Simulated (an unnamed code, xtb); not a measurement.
## Two isomers of C7H5N

Structure a is `C=C/C=C\C#CC#N`, a singlet and structure b is `N#CC=C1C=CC=C1`, a singlet. Both are isolated molecules in the gas phase, relaxed with PBE0-D3(BJ)/def2-SVP; the shapes shown needn't be the lowest conformers.

a (Å):

```xyz
13

C    -3.3092   -1.3864    0.1546
C    -2.0914   -0.9084    0.4555
C    -1.5669    0.3195   -0.0972
C    -0.3453    0.8440    0.1744
C     0.5970    0.2577    1.0450
C     1.4315   -0.2282    1.7934
C     2.3631   -0.7799    2.6345
N     3.1533   -1.2496    3.3490
H    -3.6790   -2.3182    0.5883
H    -3.9735   -0.8578   -0.5361
H    -1.4466   -1.4576    1.1501
H    -2.2111    0.8685   -0.7916
H    -0.0461    1.7839   -0.3008
```

b (Å):

```
atom    x (Å)    y (Å)    z (Å)
   C  -2.0075   1.2600   2.5598
   C  -0.8313   0.9851   1.8095
   C  -0.7324  -0.0533   0.9463
   C  -1.7644  -1.0491   0.6295
   C  -1.2355  -1.8987  -0.2804
   C   0.1485  -1.4861  -0.5832
   C   0.4520  -0.3876   0.1453
   N  -2.9607   1.4963   3.1785
   H   0.0140   1.6633   1.9605
   H  -2.7613  -1.0672   1.0675
   H  -1.7370  -2.7568  -0.7295
   H   0.8073  -1.9978  -1.2857
   H   1.3885   0.1684   0.1587
```

Runs give these differences E(b) − E(a): GFN2-xTB −32.6 kcal/mol; HF/STO-3G −43.9 kcal/mol (at GFN2-xTB geometries); r2SCAN-D4/def2-SVP −32.0 kcal/mol (at GFN2-xTB geometries).

Q: Estimate E(b) − E(a) at the level CCSD(T)/def2-SVP + ΔMP2/def2-TZVPP.

A: Calculated at CCSD(T)/def2-SVP + ΔMP2/def2-TZVPP: E(b) − E(a) = −32.0 kcal/mol, so structure b lies lower.

Level by level:

```csv
level,geometry,E(b) − E(a) (kcal/mol),departure from the last row (kcal/mol),"job, with rough time for the two"
GFN2-xTB,GFN2-xTB,−32.6,−0.6,optimisation
HF/STO-3G,GFN2-xTB,−43.9,−11.9,"single point, 0.5 s"
r2SCAN-D4/def2-SVP,GFN2-xTB,−32.0,0.0,"single point, 6.1 s"
PBE0-D3(BJ)/def2-SVP,PBE0-D3(BJ)/def2-SVP,−35.7,−3.8,"optimisation, 39 s"
HF/def2-SVP,PBE0-D3(BJ)/def2-SVP,−31.4,+0.5,part of the CCSD(T) run
MP2/def2-SVP,PBE0-D3(BJ)/def2-SVP,−31.1,+0.9,part of the CCSD(T) run
CCSD(T)/def2-SVP,PBE0-D3(BJ)/def2-SVP,−31.8,+0.2,single point
CCSD(T)/def2-SVP + ΔMP2/def2-TZVPP,PBE0-D3(BJ)/def2-SVP,−32.0,,"single point, 1.7 min"
```

As drawn, b has 1 C–C, 1 C=C in place of 1 C≡C. Structure a has no ring, b a 5-membered ring.

The levels shown agree on the order. The largest departure from CCSD(T)/def2-SVP + ΔMP2/def2-TZVPP is that of HF/STO-3G, 11.9 kcal/mol. The last row adds to CCSD(T) the change of the MP2 difference between the two basis sets, here −0.2 kcal/mol.

With thermal terms from frequencies at re-optimised GFN2-xTB minima (ideal gas, soft modes damped towards free rotors, one conformer each, 298.15 K, 1 atm): the zero-point term adds +1.7 kcal/mol; ΔH is −31.3 and ΔG −28.9 kcal/mol.

The correlated steps freeze 8 core orbitals. Programs: unnamed code, xtb 6.7.1; the last row on 4 threads of Arm Neoverse N1 on a shared host.
